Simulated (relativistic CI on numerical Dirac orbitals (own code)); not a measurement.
Computed by Dirac-Coulomb-Breit CI, orbitals from a KLI potential per configuration, model QED (radiative potential, 1s self-energy scaled to tabulated hydrogen-like ionisation energies), unscaled Slater integrals (own radial code, finite nucleus).

The strongest absorption lines from the ground level of an ion, among the configurations computed and to levels below about 259 eV (vacuum wavelength in nm, gf): 6.8279 (0.87), 9.3166 (1.1), 9.3403 (0.51), 9.7488 (4.8), 9.7521 (1.5), 9.8000 (5.5), 12.833 (1.7), 13.241 (2.5).

**Question.** Which ion is it?
A. Tl16+
B. At20+
C. Bi18+
D. Fr22+

**Answer.** B. At20+ has 65 electrons and the ground level 4f14 5s2 5p3 2P°_3/2; the strongest line goes to 4f14 5s2 5p2 5d 4P_5/2. The pattern of lines fixes the number of electrons, and along that sequence the line energies rise steadily with the charge (about as its square where n changes within one kind of shell, about linearly where n is kept but much faster in heavy ions where fine structure, which grows about as Z⁴, sets the gap, and irregularly where shells cross), which fixes Z. Configurations outside the model, such as inner-shell arrays, can give stronger lines. At this charge energies of transitions that change n are usually good to better than 1 %, and those within a shell (Δn = 0) to a few per cent.

LS names give the leading component of a level, which can be under half, so a name can repeat, a term be missing and a line seem to break the LS rules.

Cost: the run behind this took 5.5 s (wall time) on one thread of Arm Neoverse N1. The host was shared, so the time is rough.
